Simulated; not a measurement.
`[F][Zn][C]1=CCS1` from Hartree–Fock to CCSD(T)

Cartesian coordinates in Å:
```
F 3.227 -2.687 -0.423
Zn 1.928 -1.523 -0.337
C 0.517 -0.268 -0.234
C -0.519 -0.090 0.605
C -1.165 1.115 0.003
S 0.141 1.117 -1.290
H -0.821 -0.650 1.482
H -2.162 0.964 -0.417
H -1.146 2.022 0.610
```

Charge 0, multiplicity 1. For Zn the d shell is correlated and the shells below it are frozen. Scalar relativity is left out up to krypton. All single points use the PBE0-D4/def2-TZVP geometry. It is one conformer, not always the lowest. Frozen core, restricted reference.

```csv
basis,HF (Eh),MP2 corr.
def2-SVP,-2389.54947,-1.01328
def2-TZVPP,-2390.19452,-1.41014
def2-QZVPP,-2390.25814,-1.51674
```

(1) Estimate the CCSD correlation energy and the (T) correction in each basis where they were run (hartree).

Results:

(1) 
| basis | CCSD corr. | (T) |
| --- | --- | --- |
| def2-SVP | -1.02452 | -0.03366 |
| def2-TZVPP | -1.38510 | -0.05838 |

Wall-clock times of runs on this molecule (9 atoms): PBE0-D4/def2-SVP single point, 1.4 s; PBE0-D4/def2-TZVP vibrational analysis, 2.8 min. They ran on 4 threads of Arm Neoverse V2. The hosts were shared, and the program was a development build.
